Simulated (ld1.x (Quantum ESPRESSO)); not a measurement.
**Pseudopotential generation for curium: TM, PBEsol, scalar-relativistic.**

```json
{
 "Element": "Cm",
 "Generator": "ld1.x (Quantum ESPRESSO) 7.5",
 "Type": "norm-conserving Troullier–Martins (Kleinman–Bylander form)",
 "Functional": "PBEsol",
 "Relativity": "scalar-relativistic",
 "Frozen core": "[Xe] 4f14",
 "Valence charge": "28",
 "Reference configuration": "5d10 5f7 6s2 6p6 6d1 7s0.5 7p0 (charge +1.5)",
 "Partial waves": "6p (bound): rc 2.10 bohr; 5d (bound): rc 1.15 bohr; 5f (bound): rc 1.15 bohr; 6s (bound): rc 1.90 bohr",
 "Local potential": "the s channel",
 "Core correction": "Bessel-smoothed model core, default radius (core density twice the valence density)"
}
```

Occupied shells without a wave of their own: 6d, 7s. They enter only through the test configuration that unscreens the potential, and ld1.x also counts them in the model core charge.

(1) Estimate the cutoffs (Ry, on a coarse ladder) from which the occupation-weighted sum of valence levels, in a spherical-Bessel basis at the reference potential, stays within 10 and 1 mRy of its value at 400 Ry.

(2) Does the potential have ghost states?

(3) Tests: 5d10 5f7 6s2 6p6 6d1 7s2 7p0; 5d10 5f7 6s2 6p6 6d1 7s1 7p0; 5d10 5f7 6s2 6p6 6d1 7s0 7p0; 5d10 5f7 6s2 6p6 6d1 7s1.5 7p0; 5d9 5f7 6s2 6p6 6d1 7s2 7p0; 5d10 5f7 6s2 6p6 6d2 7s1 7p0; 5d10 5f7 6s2 6p6 6d1.5 7s1.5 7p0. Which has the largest error in its energy relative to the reference configuration, and how large is it?

## Answers

(1) 160 Ry and 200 Ry.

(2) No extra level below or beside the all-electron valence levels (p, d, f, s tested).

(3) 5d9 5f7 6s2 6p6 6d1 7s2 7p0, with +1535 meV (all-electron minus pseudo) on +115.33 eV.

ld1.x takes every shell without a wave as core, so the model core holds the 6d, 7s electrons as well and exchange and correlation see them twice. This cancels in the reference configuration, but the file is broken for other ones, and its errors say nothing about a proper core correction.

The run behind this needed 4.5 s of wall time on one thread (processor not recorded).
